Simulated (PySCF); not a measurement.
Job file and geometry (Å, from GFN2-xTB) of an NMR shielding run on `InChI=1S/C6H6O.FH.Ga/c1-3-4-6(2)5-7;;/h2H,5H2,1H3;1H;/q-1;;+2/p-1`, GIAO PBE0/pcSseg-1 NMR shielding, non-relativistic, gas phase in PySCF; density fitting, a coarse starting grid and PySCF grid level 2 are the driver's defaults:

```
$ OMP_NUM_THREADS=1 python probes_run.py task.json out

{"job": {"kind": "nmr", "xc": "PBE0", "basis": "pcSseg-1"}, "charge": 0, "multiplicity": 1}
C      3.393352    -0.105705    -0.245043
C      1.956978     0.009506    -0.251629
C      0.756748     0.107960    -0.260633
C     -0.647959     0.208025    -0.259378
C     -1.329464     1.346871    -0.364629
Ga    -3.249124     0.744942    -0.276742
F     -4.928439     1.240876    -0.296931
O     -2.781034    -1.005768    -0.111983
C     -1.397884    -1.122475    -0.120043
H      3.687393    -1.139473    -0.067479
H      3.793183     0.217537    -1.205641
H      3.812558     0.524128     0.539002
H     -0.924882     2.337686    -0.465529
H     -1.086037    -1.764719    -0.955135
H     -1.059804    -1.591402     0.814224
```

**Question.** What does the program print?

**Answer.** 
```
coarse grid: 63808 points
cycle   1  E = -2330.9615553377  dE =  7.820e-01  |g| = 1.362e+00  |ddm| = 4.344e+00
cycle   2  E = -2330.3882758418  dE =  5.733e-01  |g| = 2.272e+00  |ddm| = 2.784e+00
cycle   3  E = -2331.1764925722  dE = -7.882e-01  |g| = 3.614e-01  |ddm| = 2.169e+00
cycle   4  E = -2331.2000610617  dE = -2.357e-02  |g| = 1.273e-01  |ddm| = 4.636e-01
cycle   5  E = -2331.2025358059  dE = -2.475e-03  |g| = 4.608e-02  |ddm| = 1.341e-01
cycle   6  E = -2331.2029783562  dE = -4.426e-04  |g| = 1.454e-02  |ddm| = 5.133e-02
cycle   7  E = -2331.2030201401  dE = -4.178e-05  |g| = 6.249e-03  |ddm| = 1.552e-02
cycle   8  E = -2331.2030289422  dE = -8.802e-06  |g| = 1.421e-03  |ddm| = 5.921e-03
final grid: 135584 points
cycle   9  E = -2331.2030935093  dE =  8.497e-07  |g| = 2.506e-03  |ddm| = 3.923e-03
cycle  10  E = -2331.2030891583  dE =  4.351e-06  |g| = 4.992e-03  |ddm| = 6.411e-03
cycle  11  E = -2331.2030947551  dE = -5.597e-06  |g| = 5.980e-04  |ddm| = 4.366e-03
cycle  12  E = -2331.2030948267  dE = -7.156e-08  |g| = 6.381e-05  |ddm| = 4.642e-04
cycle  13  E = -2331.2030948276  dE = -9.341e-10  |g| = 1.914e-05  |ddm| = 7.729e-05
converged SCF energy = -2331.2030948276

GIAO shielding tensors (ppm)
atom      isotropic    diamagn.    paramagn.     s11        s22        s33       span
  0 C      181.027     255.039     -74.012    173.990    174.556    194.536     20.546
  1 C       78.848     267.887    -189.039     16.829     22.267    197.448    180.620
  2 C      104.240     246.623    -142.383     10.557     17.547    284.615    274.058
  3 C       25.985     271.265    -245.280   -100.094     27.462    150.587    250.682
  4 C       59.425     251.702    -192.276    -40.978     41.566    177.688    218.665
  5 Ga    1494.669    2641.058   -1146.390   1245.956   1582.151   1655.899    409.943
  6 F      339.986     475.473    -135.487    230.692    361.110    428.154    197.462
  7 O      219.309     398.155    -178.846     -3.212    313.270    347.869    351.081
  8 C      111.852     244.978    -133.126     92.050    103.064    140.442     48.392
  9 H       29.465      29.347       0.118     24.159     27.917     36.319     12.160
 10 H       29.397      28.398       0.999     24.430     27.633     36.129     11.698
 11 H       29.401      29.208       0.193     24.399     27.665     36.139     11.740
 12 H       24.900      31.773      -6.873     23.472     24.285     26.942      3.471
 13 H       27.088      29.358      -2.269     21.471     27.123     32.671     11.200
 14 H       27.090      29.784      -2.694     21.468     27.140     32.662     11.195
```

Relativistic effects, spin–orbit coupling among them, are left out; they matter for Ga and for the light atoms bonded to it.

Size and cost of the density-fitted run: 207 basis functions, 2.2 min wall time on 1 thread of an Intel Xeon, shared host; peak memory 1 GiB.
